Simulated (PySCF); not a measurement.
**C8H7Si: g tensor and hyperfine couplings**

Species: C₈H₇Si (doublet state).
SMILES with atom numbers: `[CH:1]#[C:2][SiH:3][c:4]1[cH:5][cH:6][cH:7][cH:8][cH:9]1` (hydrogens: H10 on C1; H11 on Si3; H12 on C5; H13 on C6; H14 on C7; H15 on C8; H16 on C9)

Geometry (GFN2-xTB, Å), atoms numbered from 1 in this order:
```
atom  x, y, z in Å
C1     3.9812   -1.1902    0.3632
C2     3.1341   -0.4821   -0.1295
Si3    1.8559    0.6067   -0.8179
C4     0.1063    0.3433   -0.3127
C5    -0.2287   -0.6008    0.6707
C6    -1.5370   -0.7823    1.0611
C7    -2.5524   -0.0288    0.4866
C8    -2.2397    0.9120   -0.4848
C9    -0.9324    1.0978   -0.8793
H10    4.7170   -1.8142    0.7809
H11    2.2132    1.4916   -1.9088
H12    0.5570   -1.1916    1.1205
H13   -1.7755   -1.5148    1.8194
H14   -3.5776   -0.1738    0.7930
H15   -3.0260    1.5019   -0.9351
H16   -0.7029    1.8342   -1.6387
```

The hyperfine couplings belong to this conformer and change with its torsions.

Computed, not measured: PySCF, UKS B3LYP, pcH-1 on C H Si, non-relativistic, mean-field spin-orbit, GIAO. The structure is a single GFN2-xTB conformer in the gas phase; no vibrational or solvent corrections. The geometry wasn't refined by DFT: couplings that depend on bond lengths, twists or pyramidal angles can differ widely from those at the functional's own minimum, by a factor of two or more for some ions and for spin on atoms past the first row. Stability of the SCF solution: not tested.

```json
{
 "g1, g2, g3": "2.00216, 2.00309, 2.00390",
 "g_iso": "2.00305",
 "Form of g": "rhombic: the two nearest values differ by 47 % of g3 − g1",
 "⟨S²⟩": "0.7631 (exact 0.7500)",
 "α and β electrons": "35, 34"
}
```

Hyperfine couplings atom by atom, in mT; T1 to T3 are the principal values of the dipolar part; ρ(0) is the spin density at the nucleus (MHz turned into mT with g_iso):

```json
{"atom": "C1", "isotope": "13C", "a_iso": "0.66", "of which spin–orbit": "0.00", "T1": "-0.71", "T2": "-0.53", "T3": "1.24", "Mulliken spin population": "0.25", "ρ(0) (bohr⁻³)": "0.0164"}
{"atom": "C2", "isotope": "13C", "a_iso": "-1.23", "of which spin–orbit": "0.00", "T1": "-0.36", "T2": "0.03", "T3": "0.33", "Mulliken spin population": "-0.14", "ρ(0) (bohr⁻³)": "-0.0308"}
{"atom": "Si3", "isotope": "29Si", "a_iso": "-5.46", "of which spin–orbit": "0.04", "T1": "-5.91", "T2": "2.94", "T3": "2.97", "Mulliken spin population": "0.85", "ρ(0) (bohr⁻³)": "0.1736"}
{"atom": "C4", "isotope": "13C", "a_iso": "-0.78", "of which spin–orbit": "0.00", "T1": "-0.29", "T2": "0.12", "T3": "0.18", "Mulliken spin population": "-0.10", "ρ(0) (bohr⁻³)": "-0.0195"}
{"atom": "C5", "isotope": "13C", "a_iso": "0.37", "of which spin–orbit": "0.00", "T1": "-0.30", "T2": "-0.28", "T3": "0.59", "Mulliken spin population": "0.10", "ρ(0) (bohr⁻³)": "0.0093"}
{"atom": "C6", "isotope": "13C", "a_iso": "-0.35", "of which spin–orbit": "0.00", "T1": "-0.25", "T2": "0.11", "T3": "0.14", "Mulliken spin population": "-0.06", "ρ(0) (bohr⁻³)": "-0.0086"}
{"atom": "C7", "isotope": "13C", "a_iso": "0.39", "of which spin–orbit": "0.00", "T1": "-0.34", "T2": "-0.31", "T3": "0.65", "Mulliken spin population": "0.12", "ρ(0) (bohr⁻³)": "0.0097"}
{"atom": "C8", "isotope": "13C", "a_iso": "-0.35", "of which spin–orbit": "0.00", "T1": "-0.25", "T2": "0.11", "T3": "0.14", "Mulliken spin population": "-0.06", "ρ(0) (bohr⁻³)": "-0.0087"}
{"atom": "C9", "isotope": "13C", "a_iso": "0.37", "of which spin–orbit": "0.00", "T1": "-0.30", "T2": "-0.28", "T3": "0.59", "Mulliken spin population": "0.10", "ρ(0) (bohr⁻³)": "0.0092"}
{"atom": "H10", "isotope": "1H", "a_iso": "-0.68", "of which spin–orbit": "0.00", "T1": "-0.33", "T2": "-0.02", "T3": "0.35", "Mulliken spin population": "-0.01", "ρ(0) (bohr⁻³)": "-0.0042"}
{"atom": "H11", "isotope": "1H", "a_iso": "-1.56", "of which spin–orbit": "0.00", "T1": "-0.39", "T2": "0.14", "T3": "0.25", "Mulliken spin population": "-0.04", "ρ(0) (bohr⁻³)": "-0.0098"}
{"atom": "H12", "isotope": "1H", "a_iso": "-0.25", "of which spin–orbit": "0.00", "T1": "-0.06", "T2": "-0.04", "T3": "0.10", "Mulliken spin population": "0.00", "ρ(0) (bohr⁻³)": "-0.0016"}
{"atom": "H13", "isotope": "1H", "a_iso": "0.10", "of which spin–orbit": "0.00", "T1": "-0.04", "T2": "-0.02", "T3": "0.06", "Mulliken spin population": "0.00", "ρ(0) (bohr⁻³)": "0.0006"}
{"atom": "H14", "isotope": "1H", "a_iso": "-0.28", "of which spin–orbit": "0.00", "T1": "-0.17", "T2": "-0.01", "T3": "0.18", "Mulliken spin population": "-0.01", "ρ(0) (bohr⁻³)": "-0.0018"}
{"atom": "H15", "isotope": "1H", "a_iso": "0.10", "of which spin–orbit": "0.00", "T1": "-0.04", "T2": "-0.02", "T3": "0.06", "Mulliken spin population": "0.00", "ρ(0) (bohr⁻³)": "0.0006"}
{"atom": "H16", "isotope": "1H", "a_iso": "-0.25", "of which spin–orbit": "0.00", "T1": "-0.06", "T2": "-0.04", "T3": "0.10", "Mulliken spin population": "-0.01", "ρ(0) (bohr⁻³)": "-0.0016"}
```

Largest spin populations (Mulliken): Si3 (+0.85), C1 (+0.25), C2 (-0.14) and C7 (+0.12). The positive populations add up to 1.43 and the negative ones to -0.43, together 2S = 1. The angles at Si3 add up to 359.1°, so it is planar; its axial dipolar tensor and the negative coupling of its proton fit spin in a p orbital normal to that plane.

Axes: g1 is normal to the molecular plane and g3 points within 11° of the Si3–C4 bond.

Under fast tumbling the dipolar parts average out, and these isotropic splittings remain: 1 × 1H (H11, I = 1/2, 2 lines) with 1.56 mT, 1 × 1H (H10, I = 1/2, 2 lines) with 0.68 mT, 1 × 1H (H14, I = 1/2, 2 lines) with 0.28 mT, 2 × 1H (H12/H16, I = 1/2, 3 lines) with 0.25 mT and 2 × 1H (H13/H15, I = 1/2, 3 lines) with 0.10 mT.

Nuclei that the bonding pattern makes equivalent are averaged, as if the motion that swaps them (rotation, inversion, ring flip) were fast.

The 13C coupling of C2 (-34.6 MHz) shows only in satellite lines or after enrichment, since that isotope makes up about 1.07 % of natural carbon.

The 29Si coupling of Si3 (-153.1 MHz) shows only in satellite lines or after enrichment, since that isotope makes up about 4.7 % of natural silicon.

Timing: the PySCF run behind this (16 atoms in its input) took 1.9 min of wall time on one thread of Arm Neoverse V1, with a peak memory of 1 GiB. The host was shared, so the time is rough.
